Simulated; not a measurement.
Reaction (silylene formation by 1,1-elimination): `CC(C)([SiH3])S` → `CC(C)S` + `[SiH2]`

Isolated molecules relaxed with PBE0-D4/def2-TZVP; ΔE leaves out vibrations. CBS: MP2 limit from def2 TZ/QZ plus the TZ coupled-cluster correction, frozen cores. This one scheme is used for every species. Functionals use def2-TZVPP. B3LYP here is the variant with VWN-RPA as its local correlation; programs differ in this. Each species was taken in one conformer, which may not be the lowest.

```
             level  ΔE (kcal/mol)
           PBE0-D4           55.5
          B3LYP-D4           51.5
           ωB97X-V           55.1
            r2SCAN           56.5
    MP2/def2-TZVPP           57.3
SCS-MP2/def2-TZVPP           53.5
CCSD(T)/def2-TZVPP           51.6
     HF/def2-QZVPP           44.6
```

Problem. What does CCSD(T)/CBS give? (An estimate is asked.)

Solution. The program gave: +53.2 kcal/mol. The listed levels differ from it by 2.3, -1.7, 1.9, 3.3, 4.1, 0.3, -1.6, -8.6 kcal/mol.

Largest T1 diagnostic among the species: 0.014.

In def2-TZVPP, CCSD(T) changes the Hartree–Fock value by +7.1 kcal/mol (the triples alone add +1.8 kcal/mol) and MP2 changes it by +12.8 kcal/mol. From PBE to PBE0 (25 % exact exchange), in def2-TZVPP and without D4, ΔE moves by +2.0 kcal/mol. The D4 term adds +5.2 kcal/mol with B3LYP and +2.8 kcal/mol with PBE0; it sums over pairs of atoms, weighted by their polarisabilities, and B3LYP, whose exchange is more repulsive, gets the larger term.

CCSD(T)/CBS has its own doubt, a few kJ/mol and more with outer-core shells, so smaller differences from it don't rank the levels.

Wall-clock times of runs on species here (3 to 15 atoms): PBE0-D4/def2-TZVPP single point (3 runs), 0.25 to 4.2 s each on 2 to 4 threads, plus one NVIDIA H100 GPU for one of the runs; PBE0-D4/def2-TZVP vibrational analysis (2 runs), 0.9 to 93 s each on 2 to 4 threads. The processor was AMD EPYC 7R13 (where recorded). Some hosts and some GPUs were shared with other jobs. The program was a development build.
